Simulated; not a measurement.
The numbers below are computed, except where a source is named.
All-electron atom: the protactinium ion Pa13+ in [Xe] 4f14 5d10 (the NIST ground configuration).

Code: a radial shooting solver on a logarithmic mesh with Libxc functionals. Model: scalar-relativistic Kohn-Sham, PBE, spin-polarised, spherical densities, finite nucleus; Fermi nuclear charge, rms radius 5.6995 fm.

Energy parts (eV):
| part | energy |
|---|---|
| total | -738722.46 |
| kinetic | 863971.79 |
| electron-nucleus | -1849848.66 |
| Hartree | 259550.98 |
| exchange-correlation | -12396.56 |

Orbitals (lengths in bohr, moments of r in powers of bohr):
[
 {"orbital": "1s", "occ.": "2", "eigenvalue (eV)": "-113093.0", "<1/r>": "120.2"},
 {"orbital": "2s", "occ.": "2", "eigenvalue (eV)": "-21224.43", "<1/r>": "28.33"},
 {"orbital": "2p", "occ.": "6", "eigenvalue (eV)": "-17744.45", "<1/r>": "23.82"},
 {"orbital": "3s", "occ.": "2", "eigenvalue (eV)": "-5489.362", "<1/r>": "10.46"},
 {"orbital": "3p", "occ.": "6", "eigenvalue (eV)": "-4519.880", "<1/r>": "9.183"},
 {"orbital": "3d", "occ.": "10", "eigenvalue (eV)": "-3661.570", "<1/r>": "8.531"},
 {"orbital": "4s", "occ.": "2", "eigenvalue (eV)": "-1537.322", "<1/r>": "4.561"},
 {"orbital": "4p", "occ.": "6", "eigenvalue (eV)": "-1220.031", "<1/r>": "4.026"},
 {"orbital": "4d", "occ.": "10", "eigenvalue (eV)": "-894.9318", "<1/r>": "3.638"},
 {"orbital": "4f", "occ.": "14", "eigenvalue (eV)": "-548.7747", "<1/r>": "3.295"},
 {"orbital": "5s", "occ.": "2", "eigenvalue (eV)": "-489.7429", "<1/r>": "2.061"},
 {"orbital": "5p", "occ.": "6", "eigenvalue (eV)": "-390.8379", "<1/r>": "1.793"},
 {"orbital": "5d", "occ.": "10", "eigenvalue (eV)": "-283.7009", "<1/r>": "1.519"},
 {"orbital": "6s", "occ.": "0", "eigenvalue (eV)": "-216.3873", "<1/r>": "1.021"},
 {"orbital": "6p", "occ.": "0", "eigenvalue (eV)": "-183.1757", "<1/r>": "0.9005"}
]

The highest occupied level is 5d at -283.70 eV. The density falls to 0.001 e/bohr^3 at r = 2.08 bohr. The electron density at the nucleus is 6.295e+06 e/bohr^3 (large components only). For comparison, the ionisation energy in NIST's Atomic Spectra Database is 292 eV (theoretical). In exact Kohn-Sham theory the highest level is minus the ionisation energy, but local and semilocal functionals leave it too shallow, through self-interaction and a potential that decays too fast; potentials with the right tail come closer.

Beside tabulated values, note that scalar-relativistic runs lack spin-orbit coupling.

The run behind this took 0.3 s on one thread (processor not recorded).
